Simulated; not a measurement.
These are the program with PBE-D3(BJ)/def2-SVP values and carry that method's errors. All species are isolated molecules in the gas phase: model H-ended rods of face-fused cages, cut from zinc-blende AlN along [110].

Reference species: Al7N7H20 rod of 2 cages (neutral, multiplicity 1).

```
Item                                      Result
--------------------------------------  --------
dipole moment                             7.68 D
vertical ionisation energy (Delta-SCF)   7.64 eV
HOMO                                    -5.77 eV
HOMO–LUMO gap                            4.84 eV
```

After one change: the dipole moment goes up by 22.61 D; the vertical ionisation energy (Delta-SCF) falls by 0.97 eV; the HOMO rises by 1.02 eV; the HOMO–LUMO gap falls by 2.52 eV.

What was changed between the two runs? The new species is one of these.
A) Al19N19H44 rod of 8 cages
B) Al23N23H52 rod of 10 cages
C) Al11N11H28 rod of 4 cages
D) Al15N15H36 rod of 6 cages

D, Al15N15H36 rod of 6 cages
